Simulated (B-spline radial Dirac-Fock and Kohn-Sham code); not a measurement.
At⁺ 4f5/2: cross section and angular parameters

System: the At⁺ ion, [Xe] 4f14 5d10 6s2 6p4; threshold 226.9 eV (orbital energy of the model). Method: Dirac-Hartree-Slater photoionisation with a Latter tail; cross sections with all multipoles, angular parameters from the dipole term and its interference with E2. Computed with an atomic code on a B-spline grid.

For linearly polarised light dσ/dΩ = σ/(4π) [1 + β P₂(cos θ) + (δ + γ cos²θ) sin θ cos φ], with θ from the polarisation vector and φ the angle between the beam and the projection of the electron momentum on the plane normal to the polarisation.

| hν (eV) | σ (kb) | β | γ | δ |
| --- | --- | --- | --- | --- |
| 252 | 144 | 1.695 | 0.063 | -0.002 |
| 296 | 649 | 1.111 | 0.020 | 0.004 |
| 333 | 1300 | 0.522 | -0.001 | 0.006 |
| 352 | 1550 | 0.399 | -0.006 | 0.007 |
| 387 | ? | ? | ? | ? |
| 400 | 1900 | 0.300 | -0.013 | 0.008 |
| 643 | 1300 | 0.558 | -0.020 | 0.022 |
| 800 | 857 | 0.710 | -0.010 | 0.032 |
| 992 | 523 | 0.838 | 0.016 | 0.043 |
| 1000 | 513 | 0.842 | 0.018 | 0.044 |
| 1280 | 269 | 0.953 | 0.076 | 0.059 |
| 1486.9 | 176 | 1.002 | 0.129 | 0.070 |
| 1990 | 73.1 | 1.059 | 0.270 | 0.094 |
| 2710 | 26.8 | 1.068 | 0.475 | 0.126 |
| 3250 | 14.3 | 1.053 | 0.617 | 0.148 |
| 6260 | 1.27 | 0.911 | 1.196 | 0.268 |
| 10300 | 0.172 | 0.758 | 1.635 | 0.416 |
| 13600 | 0.0534 | 0.670 | 1.857 | 0.527 |
| 15000 | 0.0351 | 0.638 | 1.931 | 0.572 |

Problem. Give the values at 387 eV.

Solution. σ = 1850 kb, β = 0.309, γ = -0.011, δ = 0.008.
